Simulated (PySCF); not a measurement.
Input for PySCF:
```python
from pyscf import gto, scf, dft

mol = gto.Mole()
mol.atom = '''
    Ge   -0.00000000   -0.00000000   -0.32217216
    O     0.00000000    0.00000000    1.28868862
'''
mol.basis = 'sto-3g'
mol.charge = 1
mol.spin = 1
mol.verbose = 4
mol.build()

mf = dft.UKS(mol)
mf.xc = 'mn15'
mf.kernel()
```

Problem. What is the nuclear repulsion energy at this geometry, whatever the functional and basis?

Solution. 84.0975 Eh

Problem. Give the Mulliken (on the basis functions themselves) charges in atom order at the level MN15/STO-3G.

Solution. Ge1 1.11, O2 -0.11

Problem. Give the HOMO energy at the level MN15/STO-3G.

Solution. -15.80 eV

The charges and the HOMO energy belong to the state on which the SCF converged, which isn't shown to be the lowest.
